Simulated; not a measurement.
Reactions of `C[SiH]1[O][AlH]1`.

Calculated with an electronic-structure code (gas phase, PBE0-D4/def2-TZVP geometries, no zero-point term in ΔE). CCSD(T)/CBS is the MP2 limit (def2-TZVPP, def2-QZVPP) plus CCSD(T) − MP2 in def2-TZVPP, frozen cores. This one scheme is used for every species. DFT in def2-TZVPP. B3LYP here is the variant with VWN-RPA as its local correlation; programs differ in this. def2 core potentials past Kr. For Ge, Mg, Se, Te outer-core shells are correlated without core-valence functions, which leaves a few kJ/mol of doubt a bond. Scalar relativity is left out up to krypton. One conformer a species, not always the lowest.

```tsv
reaction	CCSD(T)/CBS(def2) (eV)
`C[SiH]1[O][AlH]1` + `[Se]=C[TeH]` → `C[SiH]1[O][Al]1[TeH]` + `C=[Se]`	-1.35
`C[SiH]1[O][AlH]1` + `[CH3][GeH]([OH])[SeH]` → `[O]1[AlH][SiH2]1` + `C[O][GeH]([CH3])[SeH]`	1.10
`C[SiH]1[O][AlH]1` + `N=CS` → `CSC=N` + `[O]1[AlH][SiH2]1`	?
`C[SiH]1[O][AlH]1` + `NCF` → `CNCF` + `[O]1[AlH][SiH2]1`	?
`C[SiH]1[O][AlH]1` + `[F][Mg][O][SiH3]` → `[SiH3][SiH]1[O][AlH]1` + `C[O][Mg][F]`	2.32
`C[SiH]1[O][AlH]1` + `CB(O)O` → `C[SiH]1[O][Al]1[OH]` + `CBO`	-0.14
```

Problem. Fill in the missing values. (Estimate.)

Solution. Computed: `C[SiH]1[O][AlH]1` + `N=CS` → `CSC=N` + `[O]1[AlH][SiH2]1`: +0.42 eV; `C[SiH]1[O][AlH]1` + `NCF` → `CNCF` + `[O]1[AlH][SiH2]1`: +0.81 eV.

Largest T1 diagnostic: 0.016, for `[SiH3][SiH]1[O][AlH]1`.

Wall times of runs on species here (4 to 13 atoms): PBE0-D4/def2-TZVPP single point (17 runs), 0.55 to 15 s each on 2 to 4 threads, plus one NVIDIA H100 GPU for one of the runs; PBE0-D4/def2-TZVP vibrational analysis (12 runs), 11 s to 3.3 min each on 2 to 4 threads. They ran on various AMD EPYC and Arm Neoverse processors (where recorded). Some hosts and some GPUs were shared with other jobs. The program was a development build.
